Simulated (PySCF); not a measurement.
Predicted microwave data (PBE0/pcSseg-1 in PySCF (dipole) on a GFN2-xTB geometry, gas phase) for one isomer of C5H11NOSi:

| Property | Result |
| --- | --- |
| Rotational constants | A = 2469, B = 1094, C = 951.2 MHz |
| Dipole components | \|μa\| = 1.99 D, \|μb\| = 1.84 D, \|μc\| = 1.42 D |
| Inertial defect | -135.30 u·Å² |
| κ | -0.81 |

**Question.** Which structure is it? (One computed conformer of each.)
A. `[CH3:1][NH:2][C:3](=[O:4])[C@H:5]1[CH2:6][CH2:7][SiH2:8]1` with C1–N2–C3–O4 -1°, N2–C3–C5–C6 158°, C3–C5–C6–C7 127°, C5–C6–C7–Si8 -11°, C6–C7–Si8–C5 9°, C3–C5–Si8–C7 -126°
B. `[CH3:1][NH:2][C:3](=[O:4])[CH2:5]/[CH:6]=[CH:7]\[SiH3:8]` with C1–N2–C3–O4 2°, N2–C3–C5–C6 66°, C3–C5–C6–C7 -108°
C. `[CH3:1][C:2](=[O:3])[NH:4][CH:5]1[CH2:6][SiH2:7][CH2:8]1` with C1–C2–N4–C5 180°, C2–N4–C5–C6 -122°, N4–C5–C6–Si7 -137°, C5–C6–Si7–C8 12°, C6–Si7–C8–C5 -12°, N4–C5–C8–Si7 137°
D. `[SiH3:1][NH:2][CH2:3][CH2:4][C:5]1=[CH:6][CH2:7][O:8]1` with Si1–N2–C3–C4 81°, N2–C3–C4–C5 180°, C3–C4–C5–C6 106°
E. `[CH2:1]=[CH:2][C@H:3]([CH3:4])[NH:5][C:6](=[O:7])[SiH3:8]` with C1–C2–C3–C4 133°, C2–C3–N5–C6 -116°, C3–N5–C6–O7 -1°
F. `[CH2:1]=[N:2][SiH2:3][C@@H:4]([CH3:5])[CH2:6][CH:7]=[O:8]` with C1–N2–Si3–C4 123°, N2–Si3–C4–C5 -62°, Si3–C4–C6–C7 71°, C4–C6–C7–O8 1°

**Answer.** F. It is C=N[SiH2][C@@H](C)CC=O, an asymmetric top, point group C1. The candidates at the same level (rigid rotor, commonest isotopes):

```csv
SMILES,A (MHz),B (MHz),C (MHz),μa (D),μb (D),μc (D),Δ (u·Å²),point group,rotor
[SiH3]NCCC1=CCO1,6004,629.1,598.7,0.41,0.66,0.40,-43.37,C1,near-prolate asymmetric top
C=N[SiH2][C@@H](C)CC=O,2469,1094,951.2,1.99,1.84,1.42,-135.30,C1,asymmetric top
CNC(=O)[C@H]1CC[SiH2]1,3655,1006,906.5,0.08,2.41,2.44,-82.93,C1,near-prolate asymmetric top
CC(=O)NC1C[SiH2]C1,4851,774.8,765.3,1.44,3.44,0.21,-96.11,near Cs,–
C=C[C@H](C)NC(=O)[SiH3],2696,925.0,833.1,1.38,0.70,2.94,-127.15,C1,near-prolate asymmetric top
CNC(=O)C/C=C\[SiH3],2803,910.0,768.1,2.31,1.99,0.61,-77.70,C1,asymmetric top
```

`C=C[C@H](C)NC(=O)[SiH3]` has B 15 % too low; `[SiH3]NCCC1=CCO1` has A 143 % too high; `CNC(=O)C/C=C\[SiH3]` has C 19 % too low; `CC(=O)NC1C[SiH2]C1` has A 97 % too high; `CNC(=O)[C@H]1CC[SiH2]1` has A 48 % too high. No structure here is proved a minimum.

Time and hardware: 6 timed runs behind this (PBE0/pcSseg-1 NMR shielding; inputs of 19 atoms) took 28 to 78 s of wall time each (median 38 s), on one thread of various Arm Neoverse processors. The hosts were shared with other jobs.
